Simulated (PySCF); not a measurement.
C4H6O3: full NMR table

```
Formula                               : C4H6O3
SMILES                                : COC(=O)[C@@H]1CO1
InChI                                 : InChI=1S/C4H6O3/c1-6-4(5)3-2-7-3/h3H,2H2,1H3/t3-/m0/s1
Point group of the computed structure : C1
Degrees of unsaturation               : 2
Carbon signals                        : 4
Proton signals                        : 4
```

Bonds (- single, = double, # triple, : aromatic): C1-O2 1.422 Å, O2-C3 1.329 Å, C3=O4 1.203 Å, C3-C5 1.503 Å, C5-C6 1.472 Å, C6-O7 1.389 Å, O7-C5 1.395 Å. C1 carries H8, H9, H10; C5 carries H11; C6 carries H12, H13. Stereochemistry as in COC(=O)[C@@H]1CO1. H13 is cis to C3 on the ring; H12 is trans to C3 on the ring.

Computational details: GFN2-xTB structure, PBE0/pcSseg-1 with gauge-including orbitals, in PySCF 2.14.0 with density-fitted response routines (one conformer, non-relativistic Hamiltonian, one averaged value for each set of equivalent atoms, no solvent model).

Chemical shifts δ = σref − σ; ¹H (σref 31.72), ¹³C (σref 186.93) against TMS; ¹⁷O (σref 336.08) against H2O, all at this level.

| carbon | δC, type | δH (multiplicity) | HMBC from (2–3 bonds) | span of the C tensor (ppm) |
| --- | --- | --- | --- | --- |
| C1 | 50.7, CH3 | 4.11 (s) | – | 86 |
| C3 | 176.1, C | – | H8/H9/H10, H11, H13, H12 | 164 |
| C5 | 47.7, CH | 3.12 (m) | H13, H12 | 109 |
| C6 | 45.7, CH2 | H12 2.70 (m); H13 2.75 (m) | H11 | 86 |

Other nuclei:
| atoms | nucleus | environment | δ (ppm) | σ (ppm) |
| --- | --- | --- | --- | --- |
| O4 | ¹⁷O | ester carbonyl oxygen | 433.5 | -97.5 |
| O2 | ¹⁷O | ester alkoxy oxygen | 169.7 | 166.4 |
| O7 | ¹⁷O | ether oxygen | 32.3 | 303.7 |

1. Carbon types of the structure: 1 × C, 1 × CH, 1 × CH2, 1 × CH3, which accounts for all hydrogens.
2. δC 176.1: ester carbonyl carbon; it is a carbonyl in resonance with an O or N lone pair, the region of acids, esters and amides.
3. δC 50.7: methyl carbon bonded to O; pulled downfield by the heteroatom.
4. δC 47.7, 45.7: epoxide ring carbon; the inductive effect lowers its shielding.
5. δH 4.11: hydrogen on a methyl carbon bonded to O; its carbon carries O, hence the downfield position.
6. δH 3.12, 2.75, 2.70: hydrogen on an epoxide ring carbon; its carbon carries O, which withdraws density.

Shifts are as computed. Against solution values, carbons near 30 ppm lie about +3 ppm off and those near 130 ppm about +5 ppm. Of 1211 compounds with measured shifts, 218 miss one by over three times the rms of a fit or turn the order of signals round; such compounds aren't used in these exercises. Unscaled 17O shifts of doubly bonded oxygen tend to come out too high, by tens of ppm or more. Experimental scales use liquid or dissolved standards, which lie at an offset from isolated H2O (liquid H2O: subtract about 36 ppm). No couplings were computed; multiplicities are counted from neighbouring protons, with m where these are inequivalent, close in shift, in a saturated or five-membered ring or joined by F or P, and br s for small geminal =CH2 splittings.

The PBE0/pcSseg-1 NMR shielding run behind this (13 atoms in its input) took 23 s of wall time on one thread (processor not recorded).
